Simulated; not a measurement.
C$_{5}$H$_{5}$, charge +1, singlet, geometry from GFN2-xTB (a state made from the parent by changing its charge); PBE/6-31G.

Input for the program:
Input:
```yaml
crystal:
  periodic: [false, false, false]
  atoms:
    - {symbol: C, position_ang: [0.50074537, 0.81819175, -0.32988210]}
    - {symbol: C, position_ang: [-0.70586189, 1.17009358, -0.08873302]}
    - {symbol: C, position_ang: [-1.00965129, -0.27913191, 0.33848979]}
    - {symbol: C, position_ang: [0.26297918, -1.10749204, 0.19311027]}
    - {symbol: C, position_ang: [1.27133515, -0.33588026, -0.26240290]}
    - {symbol: H, position_ang: [-1.35970528, 2.01262902, -0.11341136]}
    - {symbol: H, position_ang: [-1.34874892, -0.27046700, 1.37881688]}
    - {symbol: H, position_ang: [-1.80242205, -0.67186881, -0.30541626]}
    - {symbol: H, position_ang: [0.29282264, -2.15544713, 0.43482971]}
    - {symbol: H, position_ang: [2.30077447, -0.50953277, -0.49831117]}
basis:
  gaussian:
    orbitals: 6-31G
    point_charges:
      - {charge: 1.0, position_ang: [-4.6739, 2.3076, 2.2000]}
hamiltonian:
  xc: pbe
total_charge: 1
```

Output, abridged:

```
Functional definition: PBE
795 factors; integrals over basis functions are off by at most 2.2e-4 eV
mean field evaluation 1: about -5232.9486 eV, gradient 6.3e1 eV
mean field evaluation 2: about -5216.4687 eV, gradient 1.0e2 eV
mean field evaluation 4: about -5243.6687 eV, gradient 7.8e0 eV
mean field evaluation 8: about -5243.8303 eV, gradient 8.2e-2 eV
mean field evaluation 16: about -5243.8125 eV, gradient 1.7e-5 eV
mean field -5243.81254931 eV, -192.7065568033 hartree, gradient 1.7e-5 eV, S^2 0.000000; 0 other end points of the search recorded, 0 dependent functions left out
reference -5243.81257300 eV, -192.7065576739 hartree; 17, 17 occupied and 38, 38 virtual orbitals, 795 factors
Total energy: -5243.81257300 eV, -192.7065576739 hartree
```
